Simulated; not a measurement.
Reactions of `CCC[SiH2]Cl`.

Gas-phase electronic energies from the program, PBE0-D4/def2-TZVP geometries. CCSD(T)/CBS adds triple-zeta CCSD(T) − MP2 to the extrapolated MP2 energy (def2 sets, frozen cores). This one scheme is used for every species. For Br, Ge outer-core shells are correlated without core-valence functions, which leaves a few kJ/mol of doubt a bond. Scalar relativity is left out up to krypton. One conformer a species, not always the lowest.

Task: Order these by ΔE at CCSD(T)/CBS, lowest first. (An estimate is asked.)
A. `CCC[SiH2]Cl` + `BNC` → `BN(C)[SiH2]Cl` + propane
B. `CCC[SiH2]Cl` + silanol → `[SiH3]OC[SiH2]Cl` + ethane
C. `CCC[SiH2]Cl` + `OCC[SiH2]O` → `CCC[SiH2]O` + `OCC[SiH2]Cl`
D. `CCC[SiH2]Cl` + `OB(Cl)Cl` → `CCOB(Cl)Cl` + `C[SiH2]Cl`
E. `CCC[SiH2]Cl` + `C[NH][GeH2][Cl]` → `C[N]([SiH2]Cl)[GeH2][Cl]` + propane
F. `CCC[SiH2]Cl` + `C[SiH2]CBr` → `C[SiH2]C[SiH2]Cl` + `CCCBr`

Result: E (-16.7 kcal/mol), A (-11.7 kcal/mol), F (-5.8 kcal/mol), C (+4.1 kcal/mol), D (+6.5 kcal/mol), B (+16.1 kcal/mol).

Largest T1 diagnostic: 0.012, for `BNC`.

Wall-clock times of runs on species here: PBE0-D4/def2-TZVP vibrational analysis (10 runs), 20 s to 3.6 min each. They ran on 2 to 4 threads of various AMD EPYC, Arm Neoverse and Intel Xeon processors (where recorded). Some shared hosts; development build.
